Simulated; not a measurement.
Reactions of CH$_{8}$InNOSi (`[CH3][In]([NH2])[O][SiH3]`).

Calculated with an electronic-structure code (gas phase, PBE0-D4/def2-TZVP geometries, no zero-point term in ΔE). CCSD(T)/CBS is the MP2 limit (def2-TZVPP, def2-QZVPP) plus CCSD(T) − MP2 in def2-TZVPP, frozen cores. This one scheme is used for every species. Double bonds are as drawn, so ΔE can hold a change between cis and trans. DFT in def2-TZVPP. def2 core potentials past Kr. For Br, Ga, In, Te outer-core shells are correlated without core-valence functions, which leaves a few kJ/mol of doubt a bond. Scalar relativity is left out up to krypton. Each species was taken in one conformer, which may not be the lowest.

```json
{"reaction": "`[CH3][In]([NH2])[O][SiH3]` + `O=CB[TeH]` → `[CH3][In]([NH2])[TeH]` + `O=CBO[SiH3]`", "r2SCAN-D4 (kJ/mol)": "-131", "B2PLYP (kJ/mol)": "-137", "ωB97X-V (kJ/mol)": "-140", "CCSD(T)/CBS(def2) (kJ/mol)": "-135"}
{"reaction": "`[CH3][In]([NH2])[O][SiH3]` + `SS` → `[SiH3]SS` + `[CH3][In]([NH2])[OH]`", "r2SCAN-D4 (kJ/mol)": "52", "B2PLYP (kJ/mol)": "58", "ωB97X-V (kJ/mol)": "56", "CCSD(T)/CBS(def2) (kJ/mol)": "55"}
{"reaction": "`[CH3][In]([NH2])[O][SiH3]` + `O=C[CH2][ZnH]` → `[CH3][In]([NH2])[CH]=O` + `[SiH3]O[CH2][ZnH]`", "r2SCAN-D4 (kJ/mol)": "216", "B2PLYP (kJ/mol)": "212", "ωB97X-V (kJ/mol)": "209", "CCSD(T)/CBS(def2) (kJ/mol)": "219"}
{"reaction": "`[CH3][In]([NH2])[O][SiH3]` + `F/C=C\\S` → `[NH2][In]([SH])[O][SiH3]` + `C/C=C\\F`", "r2SCAN-D4 (kJ/mol)": "-104", "B2PLYP (kJ/mol)": "-106", "ωB97X-V (kJ/mol)": "-107", "CCSD(T)/CBS(def2) (kJ/mol)": "-106"}
{"reaction": "`[CH3][In]([NH2])[O][SiH3]` + `[NH2][Ga]([NH2])[F]` → `[CH3][In]([NH2])[NH2]` + `[NH2][Ga]([F])[O][SiH3]`", "r2SCAN-D4 (kJ/mol)": "20", "B2PLYP (kJ/mol)": "17", "ωB97X-V (kJ/mol)": "18", "CCSD(T)/CBS(def2) (kJ/mol)": "21"}
{"reaction": "`[CH3][In]([NH2])[O][SiH3]` + `O[SiH](Br)O[SiH3]` → `[SiH3]O[SiH](Br)O[SiH3]` + `[CH3][In]([NH2])[OH]`", "r2SCAN-D4 (kJ/mol)": "9", "B2PLYP (kJ/mol)": "8", "ωB97X-V (kJ/mol)": "7", "CCSD(T)/CBS(def2) (kJ/mol)": "7"}
{"reaction": "`[CH3][In]([NH2])[O][SiH3]` + `O[Si]Br` → `[SiH3]O[Si]Br` + `[CH3][In]([NH2])[OH]`", "r2SCAN-D4 (kJ/mol)": "16", "B2PLYP (kJ/mol)": "14", "ωB97X-V (kJ/mol)": "15", "CCSD(T)/CBS(def2) (kJ/mol)": "14"}
{"reaction": "`[CH3][In]([NH2])[O][SiH3]` + `C[N](C)[In]([F])[SH]` → `C[N](C)[In]([CH3])[O][SiH3]` + `[NH2][In]([F])[SH]`", "r2SCAN-D4 (kJ/mol)": "0", "B2PLYP (kJ/mol)": "1", "ωB97X-V (kJ/mol)": "1", "CCSD(T)/CBS(def2) (kJ/mol)": "1"}
{"reaction": "`[CH3][In]([NH2])[O][SiH3]` + `C[Si](O)([SiH3])S` → `O[Si]([SiH3])([SiH3])S` + `C[O][In]([CH3])[NH2]`", "r2SCAN-D4 (kJ/mol)": "216", "B2PLYP (kJ/mol)": "223", "ωB97X-V (kJ/mol)": "215", "CCSD(T)/CBS(def2) (kJ/mol)": "224"}
{"reaction": "`[CH3][In]([NH2])[O][SiH3]` + `OBOCF` → `FCOBO[SiH3]` + `[CH3][In]([NH2])[OH]`", "r2SCAN-D4 (kJ/mol)": "27", "B2PLYP (kJ/mol)": "26", "ωB97X-V (kJ/mol)": "26", "CCSD(T)/CBS(def2) (kJ/mol)": "26"}
```

Largest T1 diagnostic: 0.017, for `O=CB[TeH]`.

Wall times of runs on species here (4 to 19 atoms): PBE0-D4/def2-TZVPP single point (28 runs), 0.65 to 15 s each on 2 to 4 threads, plus one NVIDIA H100 GPU for 5 of the runs; r2SCAN-D4/def2-TZVPP single point (28 runs), 1.5 to 23 s each on 2 to 4 threads, plus one NVIDIA H100 GPU for 5 of the runs; MP2/def2-QZVPP single point (24 runs), 3.4 to 44 s each on 2 to 4 threads, plus one NVIDIA H100 GPU for 8 of the runs; CCSD(T)/def2-QZVPP single point (2 runs), 19 to 21 s each on 2 threads, plus one NVIDIA H100 GPU for one of the runs; CCSD(T)/def2-TZVPP single point (26 runs), 2.1 s to 11 min each on 2 to 4 threads, plus one NVIDIA H100 GPU for 9 of the runs; PBE0-D4/def2-TZVP vibrational analysis (19 runs), 11 s to 3.9 min each on 2 to 4 threads, plus one NVIDIA H100 GPU for 3 of the runs. They ran on various AMD EPYC, Arm Neoverse and Intel Xeon processors (where recorded). Some hosts and some GPUs were shared, and the program was a development build.
